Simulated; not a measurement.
Single points on ReO3(vinyl) (C₂H₃O₃Re).

```yaml
crystal:
  periodic: [false, false, false]
  atoms:
    - {symbol: Re, position_ang: [0.504283, 1.066706, 0.752551]}
    - {symbol: O, position_ang: [0.970299, 0.642335, 2.344296]}
    - {symbol: O, position_ang: [1.838392, 1.231847, -0.305766]}
    - {symbol: O, position_ang: [-0.519047, 2.439307, 0.743549]}
    - {symbol: C, position_ang: [-0.614543, -0.495243, 0.038019]}
    - {symbol: C, position_ang: [-0.306323, -1.176526, -1.079316]}
    - {symbol: H, position_ang: [-1.510242, -0.763141, 0.619209]}
    - {symbol: H, position_ang: [0.575172, -0.941470, -1.685416]}
    - {symbol: H, position_ang: [-0.937992, -2.003815, -1.427137]}
basis:
  gaussian: {orbitals: def2-TZVP, initial_orbitals: start.molden}
correlation: {method: ccsd_t}
scf: {omitted_lower_state_checks: [starts]}
output: {orbitals: {seedname: orbitals}}
```

The file start.molden holds the orbitals of an earlier run on this structure, at another level or in another basis.

```sh
$ dft run in.yaml --threads 4 --pin off --events-out ev --progress --plain --max-ram 8704MiB
```

It prints (some lines left out):

```
Functional definition: HF
1528 factors; integrals over basis functions are off by at most 1.2e-3 eV
mean field evaluation 1: about -10329.9852 eV, gradient 3.1e1 eV
mean field evaluation 2: about -10331.3564 eV, gradient 1.5e0 eV
mean field evaluation 4: about -10332.0737 eV, gradient 3.8e-2 eV
mean field evaluation 8: about -10332.0739 eV, gradient 2.1e-6 eV
mean field -10332.07394663 eV, -379.6967142076 hartree, gradient 1.8e-6 eV, S^2 0.000000; 0 other end points of the search recorded, 0 dependent functions left out; unrestricted orbitals would lower it
5 core orbitals not correlated: weight in the atoms' cores, before any rotation towards them, 1.000 or more for the frozen orbitals, at most 0.000 for the correlated occupied ones
reference -10332.07394663 eV, -379.6967142076 hartree; 22, 22 occupied and 186, 186 virtual orbitals, 1528 factors
second order -43.45933298 eV of doubles, -0.00000000 eV of singles
cycle   1  -37.26182663 eV  change     6.2e0 eV  update   3.6e-1
cycle   2  -39.96342137 eV  change    -2.7e0 eV  update   2.7e-1
cycle   3  -40.49741483 eV  change   -5.3e-1 eV  update   4.2e-2
cycle   4  -40.50218046 eV  change   -4.8e-3 eV  update   1.9e-2
cycle   5  -40.50076301 eV  change    1.4e-3 eV  update   5.2e-3
cycle   6  -40.50489581 eV  change   -4.1e-3 eV  update   2.1e-3
cycle   7  -40.50380973 eV  change    1.1e-3 eV  update   1.3e-3
cycle   8  -40.50242044 eV  change    1.4e-3 eV  update   5.2e-4
cycle   9  -40.50253254 eV  change   -1.1e-4 eV  update   2.5e-4
cycle  10  -40.50288120 eV  change   -3.5e-4 eV  update   1.2e-4
cycle  11  -40.50277949 eV  change    1.0e-4 eV  update   5.4e-5
cycle  12  -40.50266929 eV  change    1.1e-4 eV  update   3.5e-5
cycle  13  -40.50278749 eV  change   -1.2e-4 eV  update   1.4e-5
cycle  14  -40.50274715 eV  change    4.0e-5 eV  update   8.0e-6
perturbative correction -2.65062052 eV, -0.0974085073 hartree
Total energy: -10375.22731430 eV, -381.2825712188 hartree
Checks for a lower state left out: starts
```

Run time 46 s (4 threads of Intel Xeon 6975P-C on a shared host), peak host memory 4.4 GiB.

As the first input, with `hamiltonian: {xc: pbe0, dispersion: d4}` and without the key `correlation` (abridged; 1.5 s):

```
Functional definition: PBE0
mean field -10390.60106453 eV, -381.8475461190 hartree, gradient 1.3e-5 eV, S^2 0.000000
Total energy: -10390.80587347 eV, -381.8550727090 hartree
Checks for a lower state left out: starts
```

The first input with `gaussian: {orbitals: def2-TZVPD, initial_orbitals: start.molden}`, `hamiltonian: {xc: pbe0, dispersion: d4}` and without the key `correlation` (abridged; 2 s):

```
Functional definition: PBE0
mean field -10390.67475837 eV, -381.8502543178 hartree, gradient 1.5e-5 eV, S^2 0.000000
Total energy: -10390.87958636 eV, -381.8577816074 hartree
Checks for a lower state left out: starts
```

The first input with `gaussian: {orbitals: def2-SVP, initial_orbitals: start.molden}`, `hamiltonian: {xc: pbe, dispersion: d4}` and without the key `correlation` (abridged; 0.6 s):

```
Functional definition: PBE
mean field -10383.12795145 eV, -381.5729142790 hartree, gradient 1.4e-5 eV, S^2 0.000000
Total energy: -10383.36907089 eV, -381.5817752549 hartree
Checks for a lower state left out: starts
```

As the first input, with `gaussian: {orbitals: def2-TZVPD, initial_orbitals: start.molden}`, `hamiltonian: {xc: r2scan, dispersion: d4}` and without the key `correlation` (abridged; 2.5 s):

```
Functional definition: r2SCAN
mean field -10397.87711195 eV, -382.1149359301 hartree, gradient 1.2e-5 eV, S^2 0.000000
Total energy: -10397.93437510 eV, -382.1170403120 hartree
Checks for a lower state left out: starts
```

Geometry: r2SCAN-D4/def2-SVP.

In the def2 sets Re takes a core potential; there is no spin–orbit coupling. Correlated methods freeze 5 core orbitals; core or outer-core shells of Re are correlated, in sets that lack core-valence functions. At CCSD(T)/def2-TZVP the restricted singlet (for correlated methods, its reference) is unstable: a solution with broken spin symmetry lies lower.
